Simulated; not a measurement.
# Nudged elastic band run: H3Pt4CSe8

Input:

```yaml
crystal:
  lattice:
    - [7.5, 0.0, 0.0]
    - [-3.75, 6.495191, 0.0]
    - [0.0, 0.0, 14.9]
  atoms:
    - { symbol: Pt, position: [0.0157252, 0.03369452, 0.1898514], spin: 0.11 }
    - { symbol: Se, position: [0.38602426, 0.21866011, 0.24290467] }
    - { symbol: Se, position: [0.17409302, 0.35050505, 0.07476102], spin: 0.05 }
    - { symbol: Pt, position: [0.01284626, 0.53228222, 0.15123551] }
    - { symbol: Se, position: [0.3488112, 0.70024057, 0.23597755] }
    - { symbol: Se, position: [0.1747481, 0.8743424, 0.07413286] }
    - { symbol: Pt, position: [0.51678724, 0.03622913, 0.15123937] }
    - { symbol: Se, position: [0.82980627, 0.2192434, 0.24289934] }
    - { symbol: Se, position: [0.68208782, 0.36700781, 0.0635471] }
    - { symbol: Pt, position: [0.5169006, 0.53221111, 0.15138392] }
    - { symbol: Se, position: [0.83070707, 0.66365336, 0.24285093] }
    - { symbol: Se, position: [0.69805215, 0.87475295, 0.07460992], spin: 0.05 }
    - { symbol: C, position: [0.01549839, 0.03473832, 0.33535585] }
    - { symbol: H, position: [0.09574041, -0.0453084, 0.35920924] }
    - { symbol: H, position: [0.09573134, 0.19550208, 0.35860295] }
    - { symbol: H, position: [-0.14508213, -0.04525242, 0.35882086] }
magnetization:
  spin_polarized: true
basis:
  ecutwfc: 420.0
kpoints:
  mp_grid: { grid: [2, 2, 1] }
hamiltonian:
  xc: pbesol
scf:
  occupations: { method: gaussian, width: 0.05 }
  lower_state_search: "off"
neb:
  images: 5
  f_tol: 0.05
  initial_path: idpp
  max_iterations: 75
  optimiser: fire
  spring: 1.0
  final_atoms:
    - { symbol: Pt, position: [0.01690058, 0.03221107, 0.15138392] }
    - { symbol: Se, position: [0.33070705, 0.16365332, 0.24285093] }
    - { symbol: Se, position: [0.19805213, 0.37475291, 0.07460992] }
    - { symbol: Pt, position: [0.01678722, 0.53622909, 0.15123937] }
    - { symbol: Se, position: [0.32980625, 0.71924336, 0.24289934] }
    - { symbol: Se, position: [0.1820878, 0.86700777, 0.0635471] }
    - { symbol: Pt, position: [0.51284624, 0.03228218, 0.15123551] }
    - { symbol: Se, position: [0.84881118, 0.20024053, 0.23597755] }
    - { symbol: Se, position: [0.67474808, 0.37434236, 0.07413286] }
    - { symbol: Pt, position: [0.51572518, 0.53369448, 0.1898514] }
    - { symbol: Se, position: [0.88602424, 0.71866007, 0.24290467] }
    - { symbol: Se, position: [0.674093, 0.85050501, 0.07476102] }
    - { symbol: C, position: [0.51549837, 0.53473828, 0.33535585] }
    - { symbol: H, position: [0.59574039, 0.45469156, 0.35920924] }
    - { symbol: H, position: [0.59573132, 0.69550204, 0.35860295] }
    - { symbol: H, position: [0.35491785, 0.45474754, 0.35882086] }
  order_check: true
```

Launched with:

```bash
$ dft run input.yaml --threads 4 --pin off --max-ram 10240MiB --backend cpu --events-out ev --progress --plain --runs-dir out
```

Output, in part (warnings, iteration lines):

```
NEB end point (image 0): max|allowed force component| = 1.536e-2 eV/Å (the criterion of neb.relax_end_points is 1.000e-2)
NEB end point (image 6): max|allowed force component| = 1.536e-2 eV/Å (the criterion of neb.relax_end_points is 1.000e-2)
NEB iter   1: max|band force component| = 4.312e0 eV/Å  barrier→ = 1.1148 eV  barrier← = 1.1148 eV  Δτ_max = 0.0714 Å  (174 SCF iters)
NEB iter   2: max|band force component| = 2.781e0 eV/Å  barrier→ = 0.6290 eV  barrier← = 0.6290 eV  Δτ_max = 0.0927 Å  (60 SCF iters)
NEB iter   3: max|band force component| = 4.088e0 eV/Å  barrier→ = 0.4854 eV  barrier← = 0.4854 eV  Δτ_max = 0.0170 Å  (60 SCF iters)
NEB iter   4: max|band force component| = 2.457e0 eV/Å  barrier→ = 0.4343 eV  barrier← = 0.4343 eV  Δτ_max = 0.0270 Å  (47 SCF iters)
NEB iter   5: max|band force component| = 1.607e0 eV/Å  barrier→ = 0.3692 eV  barrier← = 0.3692 eV  Δτ_max = 0.0253 Å  (48 SCF iters)
NEB iter   6: max|band force component| = 1.746e0 eV/Å  barrier→ = 0.3212 eV  barrier← = 0.3212 eV  Δτ_max = 0.0072 Å  (51 SCF iters)
NEB iter   7: max|band force component| = 1.370e0 eV/Å  barrier→ = 0.3059 eV  barrier← = 0.3059 eV  Δτ_max = 0.0128 Å  (45 SCF iters)
NEB iter   8: max|band force component| = 1.209e0 eV/Å  barrier→ = 0.2799 eV  barrier← = 0.2799 eV  Δτ_max = 0.0169 Å  (50 SCF iters)
NEB iter   9: max|band force component| = 1.043e0 eV/Å  barrier→ = 0.2491 eV  barrier← = 0.2491 eV  Δτ_max = 0.0227 Å  (51 SCF iters)
Error: did not converge after 100 iterations: magnetization_residual = 1.05e-4 (threshold 1.00e-7), under the density mixer `msr1`, which `scf.mixing.algorithm: auto` chose by the deck's other keys (type `scf.mixing.algorithm: msr1` to keep it); raise `scf.max_iter`, which need not help a stalled …
```

The run ended unconverged. The band didn't meet its force threshold, so its energies are provisional: the largest band force was still 1.04 eV/Å, and over the last iterations the top moved between 0.25 and 0.31 eV. Inner images lie below an end point, which means an intermediate or an end that isn't the lowest structure nearby. Limits of this set-up: coarse k mesh, slab without dipole correction, a typed lattice constant that wasn't relaxed here.

Final band (atoms are numbered from 1 in the order of the input):

```tsv
image	path coordinate (Å)	energy (eV)	Pt1–C13 (Å)	Pt10–C13 (Å)
0	0.00	0.000	2.17	4.64
1	1.21	0.249	2.85	4.46
2	2.39	-0.115	3.41	4.18
3	3.57	-0.336	3.82	3.81
4	4.74	-0.114	4.19	3.40
5	5.93	0.248	4.47	2.85
6	7.13	0.000	4.64	2.17
```

The run took 12 min on 4 threads of AMD EPYC 9R14 (Zen 4), with other jobs on the host, peak memory 5.6 GiB.
